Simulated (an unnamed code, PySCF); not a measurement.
Isomers of C2H8OSi. All species are isolated molecules in the gas phase. One relaxed conformer stands for each flexible species; it need not be the lowest. Strings in code marks are SMILES.

Quantity: electronic energy of isomers of C2H8OSi relative to `C[SiH](C)O` (C–Si–O–H torsion 68°), in kcal/mol.

Level 1: frozen-core CCSD(T)/cc-pVTZ // r2SCAN-D4/def2-TZVP (unnamed code)
Level 2: PBE-D3(BJ)/def2-TZVP // r2SCAN-D4/def2-TZVP (PySCF)
Level 3: frozen-core MP2/cc-pVTZ // r2SCAN-D4/def2-TZVP (unnamed code)
Level 4: HF/cc-pVTZ // r2SCAN-D4/def2-TZVP (unnamed code)

```json
[
 {"species": "`C[C@@H](O)[SiH3]` (Si–C–O–H torsion 178°)", "level 1": "57.2", "level 2": "55.4", "level 3": "59.9", "level 4": "58.1"},
 {"species": "`OCC[SiH3]` (H–O–C–C torsion -62°, O–C–C–Si torsion -49°)", "level 1": "53.9", "level 2": "52.7", "level 3": "56.5", "level 4": "54.6"},
 {"species": "`C[SiH2]CO` (C–Si–C–O torsion 173°, Si–C–O–H torsion -54°)", "level 1": "50.5", "level 2": "47.6", "level 3": "52.9", "level 4": "51.6"}
]
```
